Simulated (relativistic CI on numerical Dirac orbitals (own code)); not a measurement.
## Slater and spin-orbit integrals, Np³⁹⁺

Computed by Dirac-Coulomb-Breit CI, orbitals from a KLI potential per configuration, a model potential for QED, unscaled Slater integrals (own radial code, finite nucleus).

Slater integrals F^k, G^k are unscaled and averaged over j, outside the closed core [Ar] 3d10 4p6 4d10; ζ comes from projecting the Hamiltonian with its Breit term on Σ l·s of the shell.

- 4s²4f⁸: F^2(4f,4f) = 337740, F^4(4f,4f) = 220570, F^6(4f,4f) = 161440, ζ(4f) = 31839 cm⁻¹; <r>(4f) = 0.3119, <r^2>(4f) = 0.1112 (bohr units).
- 4s²4f⁷5s: F^2(4f,4f) = 340240, F^4(4f,4f) = 222300, F^6(4f,4f) = 162740, ζ(4f) = 32373, G^3(4f,5s) = 45710 cm⁻¹; <r>(4f) = 0.3099, <r^2>(4f) = 0.1097, <r>(5s) = 0.5576, <r^2>(5s) = 0.347 (bohr units).
- 4s²4f⁶5s²: F^2(4f,4f) = 342880, F^4(4f,4f) = 224140, F^6(4f,4f) = 164120, ζ(4f) = 32912 cm⁻¹; <r>(4f) = 0.3079, <r^2>(4f) = 0.1083 (bohr units).

Averages of the first 6 configurations, taken without configuration mixing, which lowers the lowest level and can move excited configurations by several eV; other configurations of the list can lie among them:

```tsv
Configuration	Parity	States	Average energy above the lowest level (eV)
4s²4f⁸	even	3003	48.2
4s²4f⁷5s	odd	6864	341.9
4s²4f⁶5s²	even	3003	650.2
4s4f⁹	odd	4004	1150.1
4f¹⁰	even	1001	2255.5
4f⁹5s	odd	4004	2550.8
```

Cost: the calculation behind this needed 1.6 s on one thread (processor not recorded).
